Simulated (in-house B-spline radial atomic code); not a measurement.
Ionisation energies with and without relativity, with size and susceptibility from the Dirac run. Dirac energy differences include first-order Breit, QED and recoil terms. NIST's values go from ground level to ground level; the uncertainty of those that are theory runs from under 0.1 % in few-electron ions to several per cent in heavy many-electron ones. Computed with a radial B-spline atomic code at the basis-set limit: non-relativistic Hartree-Fock and Dirac-Hartree-Fock, averages of the configuration (point nuclei without relativity, finite nuclei with it).

For ions that NIST doesn't list, the configuration is carried over from the isoelectronic series.

```tsv
ion	configuration	configuration after	ionisation non-relativistic (eV)	ionisation Dirac Breit and QED (eV)	tabulated value (eV)	tabulated kind	radius at density 0.001 (bohr)	diamagnetic susceptibility (10⁻⁶ cm³/mol)
Si	[Ne] 3s2 3p2	[Ne] 3s2 3p1	7.115	7.104	8.15168	measured	4.464	-25.921
Ti	[Ar] 3d2 4s2	[Ar] 3d2 4s1	?	?	?	measured	?	?
Rh	[Kr] 4d8 5s1	[Kr] 4d8	5.712	6.074	7.4589	measured	4.429	-41.476
Cs	[Xe] 6s1	[Kr] 4d10 5s2 5p6	3.356	3.475	3.893906	measured	4.627	-74.134
Yb	[Xe] 4f14 6s2	[Xe] 4f14 6s1	4.785	5.142	6.25416	measured	5.166	-60.871
Pt	[Xe] 4f14 5d9 6s1	[Xe] 4f14 5d9	?	?	?	measured	?	?
Hs	[Rn] 5f14 6d6 7s2	[Rn] 5f14 6d5 7s2	12.027	8.050	7.6	semi-empirical	4.653	-66.214
Og	[Rn] 5f14 6d10 7s2 7p6	[Rn] 5f14 6d10 7s2 7p5	10.155	11.470	-	-	4.864	-78.268
```

**Question.** Fill in the row of Ti.

**Answer.** ionisation non-relativistic (eV): 5.795; ionisation Dirac Breit and QED (eV): 5.836; tabulated value (eV): 6.82812; radius at density 0.001 (bohr): 4.924; diamagnetic susceptibility (10⁻⁶ cm³/mol): -39.413.

**Question.** Fill in the row of Pt.

**Answer.** ionisation non-relativistic (eV): 5.833; ionisation Dirac Breit and QED (eV): 7.450; tabulated value (eV): 8.95883; radius at density 0.001 (bohr): 4.362; diamagnetic susceptibility (10⁻⁶ cm³/mol): -48.563.

Timing: 32 timed runs behind this needed 0.04 to 3.4 s of wall time each (median 0.51 s), on one thread (processor not recorded).
